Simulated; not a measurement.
Neutral mendelevium: order these configurations by energy. Calculated with a radial shooting solver on a logarithmic mesh with Libxc functionals: scalar-relativistic Kohn-Sham, PBE, spin-polarised, spherical densities, finite nucleus; Fermi nuclear charge, rms radius of each element as measured or else 0.836 A^(1/3) + 0.57 fm. Open shells are filled with parallel spins first. [Rn] 5f12 6d1 7s2; [Rn] 5f12 7s2 7p1; [Rn] 5f13 6d1 7s1; [Rn] 5f13 7s1 7p1; [Rn] 5f13 7s2; [Rn] 5f14 7s1.

Answer. From the lowest, in eV above it: [Rn] 5f13 7s2 0.000; [Rn] 5f14 7s1 0.563; [Rn] 5f13 7s1 7p1 2.973; [Rn] 5f13 6d1 7s1 3.157; [Rn] 5f12 6d1 7s2 6.425; [Rn] 5f12 7s2 7p1 7.308.

Timing: 6 timed runs behind this needed 0.37 to 6.2 s of wall time each (median 0.4 s), on one thread (processor not recorded).
